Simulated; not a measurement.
The numbers below are computed, except where a source is named.
Neutral meitnerium, configuration [Rn] 5f14 6d7 7s2 (a chosen configuration; the ground configuration is not known). Code: a radial shooting solver on a logarithmic mesh with Libxc functionals. Model: scalar-relativistic Kohn-Sham, LDA (Slater exchange, VWN5 correlation), spin-polarised, spherical densities, finite nucleus; open shells are filled with parallel spins first (spin-orbit coupling, left out, can overturn this in heavy ions); Fermi nuclear charge, rms radius 6.02 fm (estimated from 0.836 A^(1/3) + 0.57 fm).

Radial electron density D(r) = 4 pi r^2 rho(r):

```
   r/bohr * D(r) (the largest magnitude, 226, reaches the edge; | marks zero)
 0.000542 |      *
 0.000631 |        *
0.0007405 |         *
 0.000862 |           *
 0.001012 |             *
 0.001187 |                *
 0.001382 |                  *
 0.001622 |                     *
 0.001888 |                        *
 0.002216 |                           *
 0.002579 |                              *
 0.003027 |                                 *
 0.003552 |                                    *
 0.004135 |                                      *
 0.004853 |                                        *
 0.005649 |                                        *
  0.00663 |                                        *
  0.00778 |                                      *
 0.009057 |                                     *
  0.01063 |                                   *
  0.01237 |                                  *
  0.01452 |                                  *
  0.01704 |                                     *
  0.01984 |                                         *
  0.02328 |                                               *
   0.0271 |                                                    *
   0.0318 |                                                      *
  0.03702 |                                                     *
  0.04345 |                                                *
  0.05099 |                                            *
  0.05936 |                                           *
  0.06965 |                                              *
  0.08109 |                                                   *
  0.09516 |                                                      *
   0.1117 |                                                  *
     0.13 |                                          *
   0.1526 |                                    *
   0.1776 |                                     *
   0.2084 |                                         *
   0.2426 |                                        *
   0.2847 |                                *
   0.3341 |                      *
    0.389 |                *
   0.4565 |                *
   0.5314 |                *
   0.6236 |              *
   0.7318 |           *
    0.852 |        *
   0.9998 |     *
    1.164 |    *
    1.366 |  *
    1.603 | *
    1.866 | *
     2.19 |*
    2.549 |*
    2.992 *
    3.483 *
    4.087 *
    4.796 *
    5.583 *
    6.552 *
    7.628 *
    8.951 *
```

D(r) has 5 maxima, at r = 0.00569, 0.0326, 0.0944, 0.222, 0.511 bohr, and minima at 0.0129, 0.0579, 0.161, 0.428 bohr, inside which lie 1.78, 10.59, 30.31, 62.85 electrons.

The calculation behind this needed 0.39 s of wall time on one thread (processor not recorded).
